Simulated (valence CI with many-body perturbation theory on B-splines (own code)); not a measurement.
Questions on Ac LVIII

Level of theory: configuration interaction combined with many-body perturbation theory (CI+MBPT): four valence electrons over a frozen Dirac-Fock core [Ar] 3d10, a basis of 11 s, 11 p, 9 d, 7 f, 5 g, 2 h, 1 i functions for each j, with the one-electron correlation potential Σ1, the two-electron term Σ2, the three-electron term Σ3, Breit, model QED; selected CI, second order for the rest (own B-spline code, finite nucleus).

The last digits are not significant, and no measured levels were compared; by estimate large intervals hold to a few tenths of a per cent, small ones and those within an open d or f shell to about a per cent.

Levels are named by their leading jj configuration (3d3/2^4 stands for four electrons in 3d with j = 3/2), which in mixed levels can hold well under half, so a name can repeat and another be missing.

Rates and lifetimes use the calculated energies. Strong lines usually hold to 10 to 20 %, long lifetimes can be off by a factor of two.

(1) What is the ground level?

(2) What is the ionisation energy?

(3) How well does LS coupling describe the low levels?

(4) Where does the other parity begin?

(5) What are the static dipole polarisabilities of the lowest levels?

(6) Name the longest-lived excited levels whose lifetime is computed, and their main decay.

Answers

(1) (4s^2 4p1/2^2) J=0, composition 68 % 4s²4p² ³P + 31 % 4s²4p² ¹S.

(2) 3813.2 eV; NIST lists 3811 ± 6 eV (theoretical).

(3) Among the lowest 20 levels the leading LS term, summed over configurations, holds 59 % on average. For single configurations the figures are 58 % in LS and 97 % in jj coupling. Terms mix most in the J = 2 level at 4883.4 × 10³ cm⁻¹, where the leading one holds 30 %.

(4) At (4s 4p1/2^2 4p3/2) J=2, 3160.6 × 10³ cm⁻¹.

(5) (4s^2 4p1/2^2) J=0 0.00976 bohr³, of which the core gives 0.000823.

(6) (4s^2 4p1/2 4p3/2) J=2 at 2094.8 × 10³ cm⁻¹ lives 131 ns, mostly by E2 to (4s^2 4p1/2^2) J=0; (4s^2 4p1/2 4p3/2) J=1 at 2050.3 × 10³ cm⁻¹ lives 9.91 ns, mostly by M1 to (4s^2 4p1/2^2) J=0; (4s^2 4p3/2 4d5/2) J=4 at 6265.0 × 10³ cm⁻¹ lives 6.13 ns, mostly by M1 to (4s^2 4p1/2 4d5/2) J=3.

The calculation behind this took 3.9 min (wall time) on one thread of Arm Neoverse V1. The host was shared, so the time is rough.
